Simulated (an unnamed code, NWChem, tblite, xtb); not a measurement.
**How methods differ on C2H10BN (SMILES [BH3-][NH+](C)C)**

The species is C2H10BN (14 atoms), meant as a singlet with charge 0. SMILES: `[BH3-][NH+](C)C`. The coordinates come from a PBE0-D4/def2-TZVP relaxation.

Quantity: the dipole moment, in D. The values are calculated.

| level | kind | program | value (D) | CPU time |
| --- | --- | --- | --- | --- |
| IPEA1-xTB | semi-empirical | tblite | 6.83 | – |
| GFN2-xTB | semi-empirical | xtb | 5.86 | – |
| GFN0-xTB | semi-empirical | xtb | 6.72 | – |
| GFN1-xTB | semi-empirical | xtb | 5.98 | – |
| HF/STO-3G | Hartree–Fock | unnamed code | 5.76 | 1.1 s |
| HF/3-21G | Hartree–Fock | NWChem | 5.76 | – |
| HF/def2-SVP | Hartree–Fock | unnamed code | 5.57 | 9.6 s |
| HF/pcseg-1 | Hartree–Fock | unnamed code | 5.65 | 9.7 s |
| B3LYP/6-31G* (spherical functions) | global hybrid | unnamed code | 5.29 | 12 s |
| B3LYP/6-31G* (Cartesian functions) | global hybrid | NWChem | 5.29 | – |

The values span 5.29 to 6.83 D. Sets without polarisation functions give poor dipoles. Times are those of the runs behind each value, whatever else they computed, on shared processors of several kinds: orders of magnitude only.

Hardware used for the timed runs behind this: one thread of Arm Neoverse V1 or Intel Xeon Platinum 8559C (Emerald Rapids). The hosts were shared, and the unnamed code was a development build.
